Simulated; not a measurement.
Someone proposes this structure and relaxes it. Diboron tetrafluoride (intended: SMILES FB(F)B(F)F), torsions set: F1-B2-B4-F5 = -60 deg.

```xyz
6

F     -1.5568    -1.0387     0.4822
B     -0.8571    -0.0564    -0.0420
F     -1.6135     0.8368    -0.6421
B      0.8565     0.0556     0.0433
F      1.5301     0.1186     1.1722
F      1.6407     0.0839    -1.0138
```
Charge 0, spin multiplicity 1.

Calculation: B3LYP (VWN5)/def2-TZVP, restricted.

After 23 energy evaluations the energy has fallen by 6.02 kJ/mol and the intended bonds are there. The end point (D2): very flat minimum (lowest mode 12 cm⁻¹; its symmetry is not resolved). The set torsions now read -86°.

Final geometry:
```xyz
6

F     -1.4965    -1.1702     0.2663
B     -0.8570    -0.0546    -0.0430
F     -1.5982     0.9727    -0.4228
B      0.8570     0.0545     0.0434
F      1.4752     0.3718     1.1686
F      1.6195    -0.1745    -1.0127
```

Bonds are judged by distance (1.2 times the sum of covalent radii, 1.32 for bridging hydrogen, 1.5 where pieces are held stiffly; atoms across a flat four-ring of two O, N, S or halogen bridges, and doubly bridged s-block atoms, are not joined).
